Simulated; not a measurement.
N2O (SMILES N#[N+][O-]), singlet, at a GFN2-xTB geometry; HF/aug-cc-pVDZ run with an electronic-structure code.

Starting point, a job that works:

The input:
Input:
```yaml
crystal:
  periodic: [false, false, false]
  atoms:
    - {symbol: N, position_ang: [-0.00000000, -0.00000000, -1.17224503]}
    - {symbol: N, position_ang: [-0.00000000, -0.00000000, -0.06654726]}
    - {symbol: O, position_ang: [0.00000000, 0.00000000, 1.08394325]}
basis:
  gaussian:
    orbitals: aug-cc-pVDZ
hamiltonian:
  xc: hf
```

It converges to -183.71198 Eh.

Edit:
```diff
   xc: hf
+magnetization: {spin_polarized: true, initial_magnetization: 2}
```

Problem. Predict the outcome of the edited job.

Solution. 2 unpaired electrons were typed, another state of the same parity. The run ends without an error, but with the wrong result: -183.52834 Eh against -183.71198 Eh for the correct input (115.2 kcal/mol). Signs: <S^2> 2.02 in place of 0.00.

Edit:
Input:
```diff
   gaussian:
-    orbitals: aug-cc-pVDZ
+  orbitals: aug-cc-pVDZ
 hamiltonian:
```

Problem. Predict the outcome of the edited job.

Solution. The block under gaussian lost its indent. The program stops before any SCF cycle: `Error: YAML parse error: error: line 8 column 11: 'gaussian:' is empty; name the basis at 'orbitals', or remove the key`.

Edit:
```diff
   xc: hf
+magnetization: {spin_polarized: true, initial_magnetization: 1}
```

Problem. What does the program do after this edit?

Solution. initial_magnetization was given the multiplicity, not the unpaired electrons. The program stops before any SCF cycle: `Error: a molecule whose nuclei and cores have a total charge of 22 cannot have a net charge of 0 together with 1 unpaired electrons`.

Edit:
```diff
 crystal:
-  periodic: [false, false, false]
+  periodic: [true, true, true]
   atoms:
```

Problem. Predict the outcome of the edited job.

Solution. periodic was left true beside a Gaussian basis. The program stops before any SCF cycle: `Error: YAML parse error: error: line 2 column 3: crystal: missing field 'lattice' (a structure is typed as 'lattice' and 'atoms', a molecule's as 'atoms' in Å alone, or read from a run's directory, 'checkpoint')`.
